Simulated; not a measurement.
Valence configurations of Fl I (all share [Rn]). Calculated with a radial shooting solver on a logarithmic mesh with Libxc functionals: scalar-relativistic Kohn-Sham, PBEsol, spin-polarised, spherical densities, finite nucleus; open shells are filled with parallel spins first (spin-orbit coupling, left out, can overturn this in heavy ions); Fermi nuclear charge, rms radius 6.1 fm (estimated from 0.836 A^(1/3) + 0.57 fm). Energies are relative to 5f14 6d10 7s2 7p2; eigenvalues in eV for spin up.

valence,E (eV),moment (Bohr magnetons),e(5f),e(6d),e(7p),e(7s)
5f14 6d10 7s2 7p2,0.000,2,-98.297,-17.156,-3.665,-15.738
5f14 6d9.5 7s2 7p2.5,6.850,3,-100.55,-18.952,-4.252,-16.967
5f14 6d10 7s1 7p3,11.200,4,-100.40,-19.218,-4.694,-17.538
5f14 6d9 7s2 7p3,14.121,4,-102.78,-20.714,-4.807,-18.148
5f13.5 6d10 7s2 7p2.5,48.568,3,-104.26,-19.465,-4.253,-17.058
5f13 6d10 7s2 7p3,99.611,4,-110.26,-21.785,-4.818,-18.352
5f13 6d9.5 7s2 7p3.5,108.95,4,-112.67,-23.658,-5.259,-19.493
5f12.5 6d10 7s2 7p3.5,154.01,4,-116.44,-24.207,-5.262,-19.593
5f12 6d10 7s2 7p4,210.91,4,-122.63,-26.616,-5.668,-20.790

A standard periodic table (an extrapolation for this element) lists [Rn] 5f14 6d10 7s2 7p2 as the ground configuration; this level of theory agrees among the configurations tried. The energies are those of spherical high-spin densities, not of single terms.

Cost: 9 timed runs behind this needed 0.39 to 0.42 s of wall time each (median 0.41 s), on one thread (processor not recorded).
